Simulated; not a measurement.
A set of 12 reactions (germylene extrusion), with CCSD(T)/CBS values in kJ/mol:

```tsv
reaction	ΔE
`F[CH]([SiH3])[GeH3]` → `FC[SiH3]` + `[GeH2]`	149.8
`[AlH2][CH]([AlH2])[GeH3]` → `[AlH2][CH2][AlH2]` + `[GeH2]`	178.2
`[CH3][GeH]([SiH3])[PH2]` → `[CH3][GeH]` + `[SiH3]P`	191.4
`[CH3][GeH]([CH3])[Cl]` → `[CH3][Ge][Cl]` + CH₄	96.7
`[OH][GeH]([SiH3])[SiH3]` → `[OH][GeH]` + `[SiH3][SiH3]`	126.8
`F[CH2][GeH2][Cl]` → `FCCl` + `[GeH2]`	267.6
`N=[C](S)[GeH3]` → `[GeH2]` + `N=CS`	154.8
`[NH2][GeH2][Cl]` → `[Cl][GeH]` + NH₃	128.1
`C[C]([GeH3])=[Se]` → `CC=[Se]` + `[GeH2]`	159.5
`O[CH](F)[GeH2][F]` → `[GeH2]` + `OC(F)F`	208.0
`[CH3][Zn][Te][GeH2][F]` → `[F][GeH]` + `[CH3][Zn][TeH]`	204.3
`O[CH](F)[GeH2][F]` → `[F][GeH]` + `OCF`	78.5
```

Computed with an electronic-structure code on PBE0-D4/def2-TZVP structures; ΔE is electronic, products minus reactants. CBS: MP2 limit from def2 TZ/QZ plus the TZ coupled-cluster correction, frozen cores. This one scheme is used for every species. DFT in def2-TZVPP. B3LYP here is the variant with VWN-RPA as its local correlation; programs differ in this. Elements past krypton have def2 core potentials. For Ge, Se, Te outer-core shells are correlated without core-valence functions, which leaves a few kJ/mol of doubt a bond. Scalar relativity is left out up to krypton. Each species was taken in one conformer, which may not be the lowest.

Q: Give the mean, mean absolute and largest difference (level minus CCSD(T)/CBS, kJ/mol) for: PBE0-D4, B3LYP-D4, ωB97M-V, B2PLYP, PBE, HF/def2-TZVPP, SCS-MP2/def2-TZVPP, CCSD(T)/def2-TZVPP, HF/def2-QZVPP, MP2/def2-QZVPP, SCS-MP2/def2-QZVPP, HF/CBS(def2), MP2/CBS(def2), CCSD/CBS(def2). (Estimate.)

A: the program gave:
```json
{"level": "PBE0-D4", "mean": "3.8", "mean absolute": "4.7", "largest": "11.2"}
{"level": "B3LYP-D4", "mean": "-19.0", "mean absolute": "19.0", "largest": "-26.1"}
{"level": "ωB97M-V", "mean": "-10.5", "mean absolute": "10.5", "largest": "-15.6"}
{"level": "B2PLYP", "mean": "-12.5", "mean absolute": "12.5", "largest": "-19.0"}
{"level": "PBE", "mean": "-15.9", "mean absolute": "15.9", "largest": "-22.4"}
{"level": "HF/def2-TZVPP", "mean": "-28.0", "mean absolute": "28.0", "largest": "-41.8"}
{"level": "SCS-MP2/def2-TZVPP", "mean": "6.2", "mean absolute": "6.2", "largest": "14.4"}
{"level": "CCSD(T)/def2-TZVPP", "mean": "4.9", "mean absolute": "5.1", "largest": "12.1"}
{"level": "HF/def2-QZVPP", "mean": "-29.4", "mean absolute": "29.4", "largest": "-43.2"}
{"level": "MP2/def2-QZVPP", "mean": "17.8", "mean absolute": "17.8", "largest": "21.4"}
{"level": "SCS-MP2/def2-QZVPP", "mean": "3.9", "mean absolute": "4.0", "largest": "9.5"}
{"level": "HF/CBS(def2)", "mean": "-29.5", "mean absolute": "29.5", "largest": "-43.4"}
{"level": "MP2/CBS(def2)", "mean": "16.1", "mean absolute": "16.1", "largest": "20.6"}
{"level": "CCSD/CBS(def2)", "mean": "-4.9", "mean absolute": "4.9", "largest": "-7.9"}
```

The largest T1 diagnostic in the set is 0.016, for `[OH][GeH]` (customary mark 0.02).

CCSD(T)/CBS is a level of theory with its own doubt, and the functionals carry their triple-zeta basis error, so these figures describe this set and don't rank the functionals.

Wall-clock times of runs on species here (3 to 13 atoms): PBE0-D4/def2-TZVPP single point (29 runs), 0.25 to 6.5 s each on 2 to 4 threads, plus one NVIDIA H100 GPU for one of the runs; B97M-V/def2-TZVPP single point (23 runs), 1 to 16 s each on 2 to 4 threads, plus one NVIDIA H100 GPU for one of the runs; wB97M-V/def2-TZVPP single point (29 runs), 0.9 to 21 s each on 2 to 4 threads, plus one NVIDIA H100 GPU for one of the runs; PBE0-D4/def2-TZVP relaxation (28 runs), 0.85 to 73 s each on 2 to 4 threads, plus one NVIDIA H100 GPU for 2 of the runs; MP2/def2-QZVPP single point (17 runs), 4.3 to 46 s each on 2 to 4 threads, plus one NVIDIA H100 GPU for one of the runs; PBE0-D4/def2-TZVP vibrational analysis (23 runs), 1.7 s to 5 min each on 2 to 4 threads, plus one NVIDIA H100 GPU for 2 of the runs. They ran on various AMD EPYC, Arm Neoverse and Intel Xeon processors (where recorded). Some hosts and some GPUs were shared, and the program was a development build.
